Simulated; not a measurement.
Calculated with an electronic-structure code (gas phase, PBE0-D4/def2-TZVP geometries, no zero-point term in ΔE). CCSD(T)/CBS is the MP2 limit (def2-TZVPP, def2-QZVPP) plus CCSD(T) − MP2 in def2-TZVPP, frozen cores. Double bonds are as drawn, so ΔE can hold a change between cis and trans. Functionals use def2-TZVPP. Each species was taken in one conformer, which may not be the lowest.

`C/C=[C](\N)[AlH2]` + `NCN` → `NC[NH][AlH2]` + `C/C=C/N`  (ligand exchange at the Al–C bond)

```csv
level,ΔE (kJ/mol)
ωB97X-V,-88.5
r2SCANh,-89.2
BHLYP,-95.2
SCS-MP2/def2-QZVPP,-92.7
```

(1) What does CCSD(T)/CBS give? (Best estimate.)

Largest T1 diagnostic among the species: 0.011.

Results:

(1) The program gave: -89.0 kJ/mol. The listed levels differ from it by 0.5, -0.2, -6.2, -3.7 kJ/mol.

In def2-TZVPP, CCSD(T) changes the Hartree–Fock value by +8.4 kJ/mol (the triples alone add +2.3 kJ/mol) and MP2 changes it by +8.8 kJ/mol. At CCSD(T), def2-SVP lies −9.8 kJ/mol from the extrapolated value and def2-TZVPP −1.5 kJ/mol. Leaving LDA and LC-ωPBE aside and taking each functional with its dispersion term where it has one, the values, not all of them listed here, spread over 12.4 kJ/mol, from CAM-B3LYP-D4 to revPBE-D4.

CCSD(T)/CBS has its own doubt, a few kJ/mol and more with outer-core shells, so smaller differences from it don't rank the levels.

Wall-clock times of runs on species here (9 to 13 atoms): revPBE-D4/def2-TZVPP single point (4 runs), 1.6 to 2.8 s each; PBE0-D4/def2-TZVP vibrational analysis (4 runs), 65 s to 3.2 min each. They ran on 2 to 4 threads of Arm Neoverse V1 (where recorded). Some hosts were shared, so the times are rough. The program was a development build.
